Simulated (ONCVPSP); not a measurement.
Cutoff test, Mo, ONCV

| Item | Value |
| --- | --- |
| Element | molybdenum |
| Generator | ONCVPSP 4.0.1 |
| Type | optimised norm-conserving Vanderbilt (ONCV) |
| Functional | PBE |
| Relativity | fully relativistic |
| Frozen core | [Ar] 3d10 |
| Valence charge | 14 |
| Reference configuration | 4s2 4p6 4d5 5s1 |
| Partial waves | 4s+5s: rc 2.15 bohr, ncon 3, nbas 6, qcut 4.8 1/bohr, 2 projectors; 4p: rc 1.95 bohr, ncon 5, nbas 9, qcut 8.7 1/bohr, 2 projectors, debl 1.9 Ha; 4d: rc 1.85 bohr, ncon 4, nbas 9, qcut 9.1 1/bohr, 2 projectors, debl 2.8 Ha; f scattering state at 0.06 Ha: rc 2.30 bohr, ncon 3, nbas 8, qcut 4.2 1/bohr, 2 projectors, debl 3.3 Ha |
| Local potential | polynomial inside 1.70 bohr (lpopt 5, dvloc0 0 Ha) |
| Core correction | Teter function, fcfact 2.75, rcfact 1.75 |

Open shells are filled in proportion to 2j + 1.

Problem. For each optimised wave give the share of its norm inside rc, the residual kinetic energy above qcut (Ha) and the cutoffs (Ha) for errors of 10, 1, 0.1 and 0.01 mHa per electron.

Solution.

| wave | norm inside rc | residual KE | 10 mHa | 1 mHa | 0.1 mHa | 0.01 mHa |
| --- | --- | --- | --- | --- | --- | --- |
| 4s | 0.987 | 2.5e-06 | 4.7 | 6.3 | 7.6 | 9.1 |
| 5s | 0.110 | 2.1e-05 | 3.5 | 5.0 | 8.2 | 17.1 |
| 4p j=3/2 | 0.926 | 7.1e-08 | 9.1 | 20.6 | 26.5 | 30.9 |
| p projector 2 j=3/2 | 0.055 | 2.4e-08 | 7.1 | 10.6 | 23.3 | 28.9 |
| 4p j=1/2 | 0.936 | 6.5e-08 | 9.4 | 19.3 | 26.1 | 30.6 |
| p projector 2 j=1/2 | 0.058 | 2.4e-08 | 7.5 | 10.7 | 22.7 | 28.7 |
| 4d j=5/2 | 0.533 | 5.4e-09 | 14.9 | 20.7 | 25.8 | 30.3 |
| d projector 2 j=5/2 | 0.135 | 2.6e-08 | 17.4 | 23.2 | 28.5 | 33.0 |
| 4d j=3/2 | 0.545 | 5.3e-09 | 15.2 | 21.0 | 26.1 | 30.5 |
| d projector 2 j=3/2 | 0.137 | 2.9e-08 | 17.7 | 23.4 | 28.7 | 33.2 |
| f projector 1 j=7/2 | 0.000 | 9.2e-08 | 0.0 | 0.2 | 0.5 | 2.1 |
| f projector 2 j=7/2 | 0.289 | 4.4e-01 | 60.7 | 87.8 | not reached | not reached |
| f projector 1 j=5/2 | 0.000 | 9.3e-08 | 0.0 | 0.2 | 0.5 | 2.1 |
| f projector 2 j=5/2 | 0.289 | 4.5e-01 | 60.8 | 87.9 | not reached | not reached |

The occupied waves need 21 Ha and 27 Ha for 1 and 0.1 mHa. Rows with under 1 % of the norm inside rc give no meaningful cutoff. The cutoffs count occupied waves only; projector 2 of the f channel, the hardest unoccupied one, needs 88 Ha at the loose tolerance.

The ONCVPSP run behind this needed 7.2 s of wall time on one thread (processor not recorded).
